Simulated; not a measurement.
Values are calculated unless marked as measured or tabulated.
Q: The lawrencium ion Lr+ is in [Rn] 5f14 7s2. Level of theory: scalar-relativistic Kohn-Sham, PBE, spin-polarised, spherical densities, finite nucleus; Fermi nuclear charge, rms radius of each element as measured or else 0.836 A^(1/3) + 0.57 fm (a radial shooting solver on a logarithmic mesh with Libxc functionals). Open shells are filled with parallel spins first. One electron is removed from 7s, 6s, 5f, 6p in turn, with full relaxation. Which removal costs least, and what does each cost?

A: 7s 14.570 eV; 5f 27.365 eV; 6p 43.670 eV; 6s 85.451 eV. The 7s electron leaves first.

Run times: 5 timed runs behind this needed 0.44 to 0.47 s of wall time each (median 0.47 s), on one thread (processor not recorded).
